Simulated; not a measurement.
Al, configuration [Ne] 3s2 3p1.

Method: scalar-relativistic Kohn-Sham, PBE, spin-unpolarised, spherical densities, point nucleus; computed with a radial shooting solver on a logarithmic mesh with Libxc functionals.

Energy parts (hartree):
| part | energy |
|---|---|
| total | -242.68469 |
| kinetic | 243.12631 |
| electron-nucleus | -580.36912 |
| Hartree | 112.98909 |
| exchange-correlation | -18.43097 |

Orbitals (lengths in bohr, moments of r in powers of bohr; <r^-3> diverges for s and p1/2):
| orbital | occ. | eigenvalue (hartree) | <r^-3> | <r> |
|---|---|---|---|---|
| 1s | 2 | -55.53354 | - | 0.1202 |
| 2s | 2 | -3.97500 | - | 0.6261 |
| 2p | 6 | -2.55934 | 35.75 | 0.6034 |
| 3s | 2 | -0.28491 | - | 2.543 |
| 3p | 1 | -0.09967 | 1.342 | 3.448 |

The highest occupied level is 3p at -2.712 eV. The density falls to 0.001 e/bohr^3 at r = 4.55 bohr. Summed over all electrons, <r^2> = 33.22 bohr^2, which gives a Langevin (diamagnetic) susceptibility term of -26.3 x 10^-6 cm^3/mol. For comparison, the ionisation energy in NIST's Atomic Spectra Database is 5.986 eV (measured). In exact Kohn-Sham theory the highest level is minus the ionisation energy, but local and semilocal functionals leave it too shallow, through self-interaction and a potential that decays too fast; potentials with the right tail come closer.

Beside tabulated values, note that spin-unpolarised runs miss the spin-polarisation part of the exchange energy of open shells.

The run behind this took 0.07 s on one thread (processor not recorded).
